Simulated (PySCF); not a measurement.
# Partial charges of `CCC[P@](=O)(O)C(C)C`

Species: C₆H₁₅O₂P.
Geometry (GFN2-xTB, Å), atoms numbered from 1 in this order:
```
atom  x, y, z in Å
C1     3.444   -0.102    0.456
C2     2.264   -0.017   -0.504
C3     0.932    0.001    0.233
P4    -0.423    0.015   -1.010
O5    -0.295   -0.975   -2.088
O6    -0.352    1.520   -1.606
C7    -2.050   -0.021   -0.131
C8    -2.158    1.064    0.929
C9    -2.275   -1.417    0.428
H10    3.446    0.749    1.134
H11    3.390   -1.013    1.048
H12    4.382   -0.105   -0.094
H13    2.274   -0.870   -1.186
H14    2.348    0.890   -1.108
H15    0.850    0.882    0.869
H16    0.824   -0.894    0.847
H17   -0.286    1.437   -2.560
H18   -2.782    0.169   -0.927
H19   -3.181    1.134    1.294
H20   -1.510    0.841    1.773
H21   -1.870    2.028    0.513
H22   -2.112   -2.156   -0.353
H23   -1.583   -1.619    1.244
H24   -3.290   -1.522    0.807
```

Density: PBE0/pcSseg-1 (PySCF); schemes: Mulliken, IAO, Hirshfeld and ESP-fitted. Isolated species at its GFN2-xTB geometry (one conformer only).

Task: Atoms with like bonding are taken together and averaged. Do the Mulliken, IAO, Hirshfeld and ESP-fitted schemes agree on where the charge is lowest?

Result: The schemes don't all agree: Mulliken O5 (-0.616); IAO O5 (-0.928); Hirshfeld O5 (-0.404); ESP-fitted O6 (-0.657).

Task: For which atoms does the sign change between the 4 schemes (beyond +0.03 e in one, beyond −0.03 e in another)?

Result: C2 and C7.

Task: Do the Mulliken, IAO, Hirshfeld and ESP-fitted schemes agree on where the charge is highest?

Result: All schemes agree: Mulliken P4 (+1.123); IAO P4 (+1.677); Hirshfeld P4 (+0.480); ESP-fitted P4 (+0.701).

Task: Give the atomic charges in each scheme.

Result: In e; atoms taken as equivalent share a row and are averaged (×n: the atom named and its like, n in all):

| atom | environment | Mulliken | IAO | Hirshfeld | ESP-fitted |
| --- | --- | --- | --- | --- | --- |
| C1 | methyl carbon | -0.240 | -0.415 | -0.115 | -0.487 |
| C2 | chain CH2 carbon | -0.305 | -0.247 | -0.065 | +0.274 |
| C3 | sp3 carbon bound to phosphorus | -0.492 | -0.519 | -0.113 | -0.166 |
| P4 | phosphoryl phosphorus | +1.123 | +1.677 | +0.480 | +0.701 |
| O5 | phosphoryl oxygen | -0.616 | -0.928 | -0.404 | -0.643 |
| O6 | hydroxyl oxygen | -0.524 | -0.779 | -0.243 | -0.657 |
| C7 | sp3 carbon bound to phosphorus | -0.561 | -0.343 | -0.063 | +0.273 |
| C8 | methyl carbon | -0.230 | -0.422 | -0.120 | -0.489 |
| C9 | methyl carbon | -0.232 | -0.422 | -0.118 | -0.457 |
| H10/H11/H12 | methyl hydrogen | +0.112 | +0.139 | +0.041 | +0.115 |
| H13 | methylene hydrogen | +0.147 | +0.150 | +0.039 | -0.005 |
| H14 | methylene hydrogen | +0.127 | +0.136 | +0.035 | -0.018 |
| H15 | methylene hydrogen | +0.157 | +0.152 | +0.045 | +0.077 |
| H16 | methylene hydrogen | +0.156 | +0.149 | +0.047 | +0.058 |
| H17 | hydroxyl hydrogen | +0.250 | +0.378 | +0.180 | +0.448 |
| H18 | methine hydrogen | +0.156 | +0.152 | +0.046 | +0.020 |
| H19/H20/H21 | methyl hydrogen | +0.125 | +0.144 | +0.041 | +0.124 |
| H22/H23/H24 | methyl hydrogen | +0.125 | +0.145 | +0.042 | +0.119 |

Mean size of the charges over all atoms: IAO 0.340 e, Mulliken 0.267 e, ESP-fitted 0.244 e, Hirshfeld 0.104 e. Each set sums to the total charge, 0, to within 0.001 e. The IAO scheme projects the occupied orbitals on a minimal set of polarised atomic orbitals and counts the electrons in each atom's part of it.

Some averages cover members that differ in this geometry: H22/H23/H24, Mulliken +0.109 to +0.141; H19/H20/H21, ESP-fitted +0.105 to +0.133; H22/H23/H24, IAO +0.132 to +0.159 e.

Task: How closely do the schemes follow one another over all atoms?

Result: Correlation coefficient and root-mean-square difference: IAO with Hirshfeld 0.98, 0.337 e; Mulliken with IAO 0.97, 0.164 e; Mulliken with Hirshfeld 0.93, 0.218 e; Hirshfeld with ESP-fitted 0.86, 0.207 e; IAO with ESP-fitted 0.83, 0.283 e; Mulliken with ESP-fitted 0.71, 0.261 e.

Task: Sum the charges by element, for elements with more than one atom.

Result: 
```json
{"element": "C", "atoms": "6", "Mulliken": "-2.059", "IAO": "-2.368", "Hirshfeld": "-0.595", "ESP-fitted": "-1.052"}
{"element": "O", "atoms": "2", "Mulliken": "-1.140", "IAO": "-1.707", "Hirshfeld": "-0.647", "ESP-fitted": "-1.300"}
{"element": "H", "atoms": "15", "Mulliken": "+2.076", "IAO": "+2.398", "Hirshfeld": "+0.762", "ESP-fitted": "+1.651"}
```

Timing: the PBE0/pcSseg-1 NMR shielding run behind this (24 atoms in its input) took 2.6 min on one thread (processor not recorded).
